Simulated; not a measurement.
`CB(F)[NH][AlH2]` + HI → `CB(F)I` + `[NH2][AlH2]` at 500 K and 1 bar (ligand exchange at a B–N bond).

Program: an electronic-structure code. Geometries: PBE0-D4/def2-TZVP. ΔE: electronic, gas phase. CCSD(T)/CBS adds triple-zeta CCSD(T) − MP2 to the extrapolated MP2 energy (def2 sets, frozen cores). This one scheme is used for every species. Elements past krypton have def2 core potentials. For I outer-core shells are correlated without core-valence functions, which leaves a few kJ/mol of doubt a bond. Each species was taken in one conformer, which may not be the lowest. Close contacts that the SMILES don't draw, and that count in the energies: Al···F 2.01 Å in `CB(F)[NH][AlH2]`.

| species | CCSD(T)/CBS energy (Eh) | H − E (kJ/mol) | S (J/(mol·K)) |
| --- | --- | --- | --- |
| `CB(F)[NH][AlH2]` | -463.11231 | 243.4 | 405.5 |
| HI | -298.03592 | 28.6 | 221.6 |
| `CB(F)I` | -461.98270 | 148.3 | 376.6 |
| `[NH2][AlH2]` | -299.14566 | 129.9 | 289.4 |

H − E and S are ideal-gas, rigid-rotor, harmonic terms from PBE0-D4/def2-TZVP, for one conformer and one mirror image of each species. 1 Eh = 2625.50 kJ/mol, R = 8.31446 J/(mol·K).

Problem. By hand: ΔE, ΔH, ΔS and ΔG.

Solution. ΔE = (-461.98270) + (-299.14566) − (-463.11231) − (-298.03592) = 0.01987 Eh = 52.2 kJ/mol. Δ(H − E) = 148.3 + 129.9 − 243.4 − 28.6 = 6.2, so ΔH = 58.4 kJ/mol. ΔS = 376.6 + 289.4 − 405.5 − 221.6 = 38.9 J/(mol·K). ΔG = 58.4 − 500 × (38.9)/1000 = 39.0 kJ/mol.

Problem. By hand: the equilibrium constant, and the temperature at which ΔG would vanish if ΔH and ΔS stayed fixed.

Solution. log₁₀ K = −ΔG/(RT ln 10) = -4.1. ΔG = 0 at ΔH/ΔS = 1501 K.

ΔH outweighs TΔS. A doubt of 5 kJ/mol in ΔE shifts log₁₀ K by 0.5 here. Other conformers and mirror images would add mixing entropy, several J/(mol·K) or more a flexible species. Modes under 60 cm⁻¹, often nearly free rotors, make the harmonic entropy too high. These are equilibria of isolated gas molecules and say nothing of rates. Largest T1 diagnostic: 0.012 (customary marks: 0.02 for closed shells, 0.045 for open ones).

Wall times of runs on species here (2 to 11 atoms): PBE0-D4/def2-TZVP relaxation (4 runs), 2 s to 2.2 min each; PBE0-D4/def2-TZVP vibrational analysis (4 runs), 3.6 s to 2.4 min each. They ran on 2 to 4 threads of Arm Neoverse V2 (where recorded). Some hosts were shared with other jobs. The program was a development build.
